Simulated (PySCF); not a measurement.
# Unknown compound

Molecular formula: C$_{3}$H$_{8}$BNO$_{2}$. Simulated spectra:

¹H NMR (400 MHz, computed): δ 8.23 (m, 1H), 8.10 (m, 1H), 3.60 (s, 6H).

¹³C{¹H} NMR (computed): δ 172.1 (CH2), 54.0 (CH3).

Method: CAM-B3LYP/pcSseg-2 with gauge-including orbitals, PBE0-D3(BJ)/def2-SVP structure, J couplings at B3LYP/pcJ-1 (spin–dipole term only in couplings to heteroatoms), in PySCF (a single conformation, isolated molecule, equivalent nuclei averaged, non-relativistic Hamiltonian).

Shifts are taken against calculated references (same method and geometry level): TMS for ¹H (31.34 ppm), ¹³C (182.55 ppm).

Question: Deduce the structure.

Answer: 
2 carbon signals for 3 carbons: some carbons are equivalent by symmetry or fast rotation. Carbon types of the structure: 1 × CH2, 2 × CH3, which accounts for all hydrogens. δC 172.1: C=N carbon. δC 54.0: methyl carbon bonded to O; deshielded by the electronegative neighbour. δH 8.23, 8.10: hydrogen on a C=N carbon. δH 3.60: hydrogen on a methyl carbon bonded to O; its carbon carries O, an electronegative neighbour.

Structure: `C=NB(OC)OC`.

The data come from this structure; uniqueness wasn't tested.

Multiplet labels drop couplings under 1 Hz and merge nearly equal ones. Shifts are as computed, not scaled to solution data. Of 1313 compounds with measured shifts, 239 miss one by over three times the rms of a fit or turn the order of signals round; such compounds aren't used in these exercises.

Wall time of the runs with 15 atoms in the input: B3LYP/pcJ-1 indirect spin-spin coupling, 1.8 min; CAM-B3LYP/pcSseg-2 NMR shielding, 2.7 min. They ran on one thread of Arm Neoverse N1. The times give a sense of scale, and aren't a controlled comparison. The hosts were shared, so the times are rough.
